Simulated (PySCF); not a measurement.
## Structure elucidation problem

The spectra below were simulated for a compound C5H12OSi2.

$^{1}$H NMR (500 MHz, computed): δ 4.43 (m, 1H), 4.28 (m, 1H), 3.92 (d, 3H), 3.31 (m, 1H), 3.16 (m, 1H), 3.07 (m, 1H), 1.79 (m, 1H), 0.17 (m, 3H).

$^{13}$C{$^{1}$H} NMR (computed): δ 213.1 (C), 49.7 (CH2), 48.6 (CH), 11.1 (CH), -7.7 (CH3).

Theory: geometry: GFN2-xTB, PBE0/pcSseg-1 with gauge-including orbitals, in PySCF (no solvent model, non-relativistic Hamiltonian, one averaged value for each set of equivalent atoms, one conformer).

Referencing at the same level of theory: $^{1}$H (31.72 ppm), $^{13}$C (186.93 ppm) vs TMS.

Question: Which candidate is it?
A. C=CC(=C)O[SiH2]C[SiH3]
B. CC#C[SiH2][SiH2]OCC
C. C1C[C@@H]2[SiH2]O[SiH2][C@@H]2C1
D. C[SiH2][C@@H]1CC(=O)[C@@H]1[SiH3]
E. C=COC/C([SiH3])=C/[SiH3]

Answer: D. 

The formula gives 2 degrees of unsaturation (1 ring in the answer). 5 carbon signals for 5 carbons: no two carbons are equivalent. Carbon types of the structure: 1 × C, 2 × CH, 1 × CH2, 1 × CH3, leaving 5 H on heteroatoms. δC 213.1: ketone carbonyl carbon; the double bond to the heteroatom, with no lone-pair donor beside it, deshields it most. δC 48.6: sp3 CH bonded to Si, α to a carbonyl; the adjacent C=O deshields it moderately. δC 11.1: sp3 CH bonded to Si; an electropositive neighbour leaves it electron-rich and shielded. δC -7.7: methyl carbon bonded to Si; an electropositive neighbour leaves it electron-rich and shielded. δH 0.17: hydrogen on a methyl carbon bonded to Si; an electropositive neighbour shields it, as in TMS itself.

The others: C=CC(=C)O[SiH2]C[SiH3] has carbons computed at 164.0, 141.4, 123.6, 99.3, -5.6, with a different DEPT pattern; C=COC/C([SiH3])=C/[SiH3] would give 7 signals for carbon-bound and other non-exchanging H, not 8; C1C[C@@H]2[SiH2]O[SiH2][C@@H]2C1 would give 3 carbon signals, not 5; CC#C[SiH2][SiH2]OCC would give 5 signals for carbon-bound and other non-exchanging H, not 8.

Shifts are as computed. Against solution values, carbons near 30 ppm lie about +3 ppm off and those near 130 ppm about +5 ppm. Of 1211 compounds with measured shifts, 218 miss one by over three times the rms of a fit or turn the order of signals round; such compounds aren't used in these exercises. Multiplicities follow the n + 1 count of equivalent neighbours, as no J values were calculated; m marks all less simple cases, F and P coupling included.

Time and hardware: 5 timed runs behind this (PBE0/pcSseg-1 NMR shielding; inputs of 20 atoms) needed 25 to 66 s of wall time each (median 48 s), on one thread of various AMD EPYC and Arm Neoverse processors (where recorded). Some hosts were shared, so the times are rough.
